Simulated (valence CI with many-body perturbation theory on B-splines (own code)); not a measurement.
**Fl82+: key properties**

Computed by valence CI with perturbative core correlation (CI+MBPT): four valence electrons over a frozen Dirac-Fock core [Ar] 3d10, radial functions for each j: 11 s, 11 p, 9 d, 7 f, 5 g, 2 h, 1 i, with the one-electron correlation potential Σ1, the two-electron term Σ2, the three-electron term Σ3, Breit, model QED; selected CI, second order for the rest (own B-spline code, finite nucleus).

The last digits are not significant, and no measured levels were compared; by estimate large intervals hold to a few tenths of a per cent, small ones and those within an open d or f shell to about a per cent. The start configuration was taken from a lighter ion of the sequence.

Levels are named by their leading jj configuration (3d3/2^4 stands for four electrons in 3d with j = 3/2), which in mixed levels can hold well under half, so a name can repeat and another be missing.

Rates and lifetimes use the calculated energies. Strong lines usually hold to 10 to 20 %, long lifetimes can be off by a factor of two.

(1) What is the ground level?

(2) How well does LS coupling describe the low levels?

(3) Name the longest-lived excited levels whose lifetime is computed, and their main decay.

(4) Where does the other parity begin?

(5) What is the ionisation energy?

## Answers

(1) (4s^2 4p1/2^2) J=0, composition 67 % 4s²4p² ³P + 33 % 4s²4p² ¹S.

(2) Among the lowest 20 levels the leading LS term, summed over configurations, holds 52 % on average. For single configurations the figures are 51 % in LS and 99 % in jj coupling. Terms mix most in the J = 2 level at 14447 × 10³ cm⁻¹, where the leading one holds 26 %.

(3) (4s^2 4p1/2 4p3/2) J=2 at 8571.4 × 10³ cm⁻¹ lives 519 ps, mostly by E2 to (4s^2 4p1/2^2) J=0; (4s^2 4p1/2 4p3/2) J=1 at 8516.0 × 10³ cm⁻¹ lives 165 ps, mostly by M1 to (4s^2 4p1/2^2) J=0.

(4) At (4s 4p1/2^2 4p3/2) J=2, 10253 × 10³ cm⁻¹.

(5) 8081.8 eV.

Run time: the calculation behind this took 3.8 min on one thread of Arm Neoverse V1. The host was shared, so the time is rough.
